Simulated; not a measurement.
Program: an electronic-structure code. Geometries: PBE0-D4/def2-TZVP. ΔE: electronic, gas phase. CCSD(T)/CBS adds triple-zeta CCSD(T) − MP2 to the extrapolated MP2 energy (def2 sets, frozen cores). Functionals use def2-TZVPP. One conformer a species, not always the lowest.

Consider the cleavage of the B–Si bond: `B[Si](F)(F)F` + `C[SiH2][SiH2]S` → `BS[SiH2][SiH2]C` + `F[SiH](F)F`.

CCSD(T)/CBS gives -123.5 kJ/mol.

(1) Another level gave -123.6 kJ/mol. Which?
A. CCSD(T)/def2-TZVPP
B. HF/def2-TZVPP
C. ωB97X-V/def2-TZVPP
D. MP2/def2-TZVPP

Largest T1 diagnostic among the species: 0.014.

Answers

(1) A. CCSD(T)/def2-TZVPP -123.6, ωB97X-V -115.9, MP2/def2-TZVPP -133.4, HF/def2-TZVPP -109.4 kJ/mol.

In def2-TZVPP, CCSD(T) changes the Hartree–Fock value by −14.2 kJ/mol (the triples alone add −4.6 kJ/mol) and MP2 changes it by −24.0 kJ/mol. The D4 term adds −3.8 kJ/mol with B3LYP and −2.2 kJ/mol with PBE0; it sums over pairs of atoms, weighted by their polarisabilities, and B3LYP, whose exchange is more repulsive, gets the larger term.

B3LYP here is the variant with VWN-RPA as its local correlation; programs differ in this.

CCSD(T)/CBS has its own doubt, a few kJ/mol and more with outer-core shells, so smaller differences from it don't rank the levels.

Wall-clock times of runs on species here (5 to 14 atoms): PBE0-D4/def2-TZVPP single point (4 runs), 1.4 to 3.7 s each; CCSD(T)/def2-TZVPP single point (4 runs), 25 s to 4.2 min each. They ran on 2 to 4 threads of AMD EPYC 9R45 or Arm Neoverse V1 (where recorded). Some hosts were shared, and the program was a development build.
